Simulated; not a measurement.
Reactions of C2H5NS, SMILES `CC(=N)S`.

Gas-phase electronic energies from the program, PBE0-D4/def2-TZVP geometries. CCSD(T)/CBS adds triple-zeta CCSD(T) − MP2 to the extrapolated MP2 energy (def2 sets, frozen cores). This one scheme is used for every species. DFT in def2-TZVPP. Elements past krypton have def2 core potentials. For Te outer-core shells are correlated without core-valence functions, which leaves a few kJ/mol of doubt a bond. Each species was taken in one conformer, which may not be the lowest.

| reaction | r2SCAN-D4 (kJ/mol) |
| --- | --- |
| `CC(=N)S` + `OBS` → `CC(=N)SBO` + H₂S | 7 |
| `CC(=N)S` + H–F → `N=C(F)S` + CH₄ | 10 |
| `CC(=N)S` + `CO[SiH](S)Cl` → `CO[SiH](Cl)SC` + `N=CS` | 35 |
| `CC(=N)S` + H₂Te → `N=C(S)[TeH]` + CH₄ | 3 |
| `CC(=N)S` + `O[SiH2]O` → `CC(=N)O[SiH2]O` + H₂S | -23 |
| `CC(=N)S` + `C[O][Al]([OH])[F]` → `C[O][Al]([F])[O]C` + `N=CS` | 90 |

(1) Give the CCSD(T)/CBS values in the same order. (Best estimate.)

Largest T1 diagnostic: 0.014, for `N=C(F)S`.

Answers

(1) The calculation gave: 5, 33, 34, 2, -20, 92 kJ/mol.

Wall-clock times of runs on species here: PBE0-D4/def2-TZVP vibrational analysis (12 runs), 1.2 s to 4 min each. They ran on 2 to 4 threads of various AMD EPYC and Arm Neoverse processors (where recorded), plus one NVIDIA H100 GPU for one of the runs. Some shared hosts and GPUs; development build.
